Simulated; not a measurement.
Reactions of CH7GaSSi (`[SiH3][CH](S)[GaH2]`).

Isolated molecules relaxed with PBE0-D4/def2-TZVP; ΔE leaves out vibrations. CCSD(T)/CBS is the MP2 limit (def2-TZVPP, def2-QZVPP) plus CCSD(T) − MP2 in def2-TZVPP, frozen cores. This one scheme is used for every species. For Ga, Se outer-core shells are correlated without core-valence functions, which leaves a few kJ/mol of doubt a bond. Scalar relativity is left out up to krypton. Each species was taken in one conformer, which may not be the lowest. Close contacts that the SMILES don't draw, and that count in the energies: Ga···S 2.58 Å in `[SiH3][CH](S)[GaH2]`; S···Ga 2.84 Å in `[CH3][GaH][SiH2]S`; Ga···S 2.61 Å in `S[CH]([GaH2])[SeH]`; Ga···S 2.62 Å in `S[CH2][GaH2]`.

```
                                                                     reaction  MP2/CBS(def2) (kJ/mol)  CCSD(T)/CBS(def2) (kJ/mol)
                                  `[SiH3][CH](S)[GaH2]` → `[CH3][GaH][SiH2]S`                    -102                        -105
                    `[SiH3][CH](S)[GaH2]` + CH₃SH → `CSC([SiH3])S` + `[GaH3]`                      65                          66
                           `[SiH3][CH](S)[GaH2]` + H₂ → `[SiH3]CS` + `[GaH3]`                      17                           6
               `[SiH3][CH](S)[GaH2]` + `CCNC` → `CC[N](C)[GaH2]` + `[SiH3]CS`                     -37                         -38
   `[SiH3][CH](S)[GaH2]` + `NC1(O)C=N1` → `O[C]1([GaH2])C=N1` + `NC([SiH3])S`                      73                          71
`[SiH3][CH](S)[GaH2]` + `COC(O)[SeH]` → `COC(O)[SiH3]` + `S[CH]([GaH2])[SeH]`                      34                          32
                                   `[SiH3][CH](S)[GaH2]` → `C[SiH2][S][GaH2]`                    -215                        -211
                                 `[SiH3][CH](S)[GaH2]` → `S[SiH2][CH2][GaH2]`                    -105                        -104
                           `[SiH3][CH](S)[GaH2]` + H₂ → `S[CH2][GaH2]` + SiH₄                      -1                          -9
                      `[SiH3][CH](S)[GaH2]` + HCl → `[Cl][GaH2]` + `[SiH3]CS`                    -106                        -109
```

Largest T1 diagnostic: 0.014, for `CC[N](C)[GaH2]`.

Wall times of runs on species here (2 to 15 atoms): PBE0-D4/def2-TZVPP single point (21 runs), 0.05 to 6.5 s each on 2 to 4 threads; MP2/def2-QZVPP single point (15 runs), 8 to 36 s each on 2 to 4 threads, plus one NVIDIA H100 GPU for one of the runs; PBE0-D4/def2-TZVP relaxation (21 runs), 0.15 s to 2.2 min each on 2 to 4 threads, plus one NVIDIA H100 GPU for one of the runs; PBE0-D4/def2-TZVP vibrational analysis (18 runs), 0.15 s to 3.4 min each on 2 to 4 threads, plus one NVIDIA H100 GPU for one of the runs. They ran on various AMD EPYC, Arm Neoverse and Intel Xeon processors (where recorded). Some hosts and some GPUs were shared with other jobs. The program was a development build.
